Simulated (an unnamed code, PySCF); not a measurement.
Molecule: PH (charge 0, triplet). SMILES: [PH]
Geometry: optimised at B3LYP-D3(BJ)/def2-TZVP (unnamed code).

Property: vertical singlet-triplet gap (E(singlet) - E(triplet); the singlet is one closed-shell determinant, which may describe it poorly; each state is the SCF solution reached for its spin; for the singlet the Hartree-Fock reference is unstable and T1 is 0.013), in kcal/mol. Cores are frozen in MP2, double hybrids, RPA and coupled cluster. Open shells: UHF or UKS. Spin-orbit coupling is left out. Non-relativistic. CBS(X,Y): correlation extrapolated as X^-3; Hartree-Fock from the larger set.

```json
[
 {"level": "M06-2X/def2-TZVPD", "program": "PySCF", "vertical singlet-triplet gap (kcal/mol)": "30.7"},
 {"level": "B2PLYP/def2-TZVPD", "program": "unnamed code", "vertical singlet-triplet gap (kcal/mol)": "32.6"},
 {"level": "MP2/aug-cc-pV(D+d)Z", "program": "unnamed code", "vertical singlet-triplet gap (kcal/mol)": "37.3"},
 {"level": "MP2/CBS(def2-TZVPPD,def2-QZVPPD)", "program": "unnamed code", "vertical singlet-triplet gap (kcal/mol)": "33.0"}
]
```

### Question
Predict the CCSD(T)/CBS(aug-cc-pV(T+d)Z,aug-cc-pV(Q+d)Z) result (unnamed code).

### Answer
26.5 kcal/mol, so MP2/CBS(def2-TZVPPD,def2-QZVPPD) differs from it by 6.5 kcal/mol.
